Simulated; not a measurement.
Z-matrix (Å, degrees):
```
C
C 1 1.522
H 1 1.092 2 111.8
H 1 1.092 2 111.8 3 -120.0
H 1 1.094 2 110.8 3 120.0
Ga 2 1.958 1 114.4 3 59.9
H 2 1.094 1 111.8 3 -60.9
H 2 1.094 1 111.8 3 -179.3
Br 6 2.286 2 123.6 1 179.7
Cl 6 2.143 2 122.0 1 -0.4
```

Total charge 0; spin multiplicity 1.

(1) List the r2SCAN/def2-TZVPP orbital energies in eV. (Estimate.)

## Answers

(1) The calculation gave: Occupied: -13121.84, -10123.32, -2753.15, -1695.06, -1525.81, -1525.77, -1525.76, -1245.45, -1101.90, -1101.80, -1101.77, -273.73, -273.33, -254.52, -234.71, -193.05, -192.95, -192.92, -174.91, -174.76, -174.72, -149.09, -102.03, -101.81, -101.71, -68.76, -68.72, -68.69, -68.58, -68.58, -22.01, -21.71, -21.56, -21.53, -21.46, -20.51, -20.02, -19.58, -16.35, -11.85, -11.78, -10.78, -10.06, -9.23, -9.10, -8.39, -8.37, -7.70, -7.59, -7.27. Lowest empty: -1.82, -1.48, 0.74, 1.32, 2.42, 2.62, 2.65, 3.06.
